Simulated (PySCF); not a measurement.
## Substituent effects on heavy-element NMR

GIAO PBE0/pcSseg-1 with x2c-TZVPall-2c (s decontracted) on the heavy atoms, X2C, PBE0-D3(BJ)/def2-SVP geometries, gas phase, PySCF. M is the heaviest atom of each compound, L the lightest kind of atom bonded to it; the spin change is spin–orbit less spin-free X2C; one conformer each, equivalent atoms averaged; a dash stands where the basis or a missing run makes a value unusable.

Known, with spin–orbit coupling:
| compound | M | σ(M), ppm | δ(M), ppm (reference) | L | σ(L), ppm | spin change at L, ppm | size of Vzz(M), au | ρ(M) less the first compound's, bohr⁻³ |
| --- | --- | --- | --- | --- | --- | --- | --- | --- |
| [Pt(PMe2H)Cl3]- | Pt | 6478 | -4087 (PtCl6(2-)) | P | 397.9 | +70.8 | 1.43 | – |

Problem. Fill in the table for: [Pt(PMe3)Cl3]-; [Pt(PF3)Cl3]-; [Pt(phosphinine)Cl3]-; [Pt(C2H4)Cl3]-.

Solution. 
| compound | M | σ(M), ppm | δ(M), ppm (reference) | L | σ(L), ppm | spin change at L, ppm | size of Vzz(M), au | ρ(M) less the first compound's, bohr⁻³ |
| --- | --- | --- | --- | --- | --- | --- | --- | --- |
| [Pt(PMe3)Cl3]- | Pt | 6460 | -4069 (PtCl6(2-)) | P | 393.2 | +81.5 | 1.44 | -0.1 |
| [Pt(PF3)Cl3]- | Pt | 6707 | -4317 (PtCl6(2-)) | P | 256.1 | +55.9 | 0.71 | +4.7 |
| [Pt(phosphinine)Cl3]- | Pt | 5934 | -3541 (PtCl6(2-)) | P | 170.1 | +72.5 | 0.90 | +0.2 |
| [Pt(C2H4)Cl3]- | Pt | 5861 | -3469 (PtCl6(2-)) | C | 127.4 | +11.3 | 1.09 | +1.7 |

Timing: 10 timed runs behind this (inputs of 8 to 17 atoms) needed 73 s to 26 min of wall time each (median 5.4 min), on one thread of various AMD EPYC, Arm Neoverse and Intel Xeon processors. The hosts were shared with other jobs.
